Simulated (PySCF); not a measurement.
**Electron correlation in Ni⁻ (nickel, charge -1)**

[Ar] 3d9 4s2, 2D determinant. All numbers are calculated (PySCF 2.14, no relativity, point nucleus, in aug-cc-pVDZ). Frozen: [Ar]; 11 electrons correlated.

| level | correlation energy (mhartree) |
| --- | --- |
| CCSD | -356.81 |
| (T) | -18.26 |
| CCSD(T) | -375.07 |

Diagnostics: T1 = 0.058, D1 = 0.2116, largest double amplitude 0.093.

T1 exceeds 0.03, a sign that the reference determinant is poor.

Cost of the coupled-cluster step: roughly 7 core-seconds, for 11 correlated electrons.
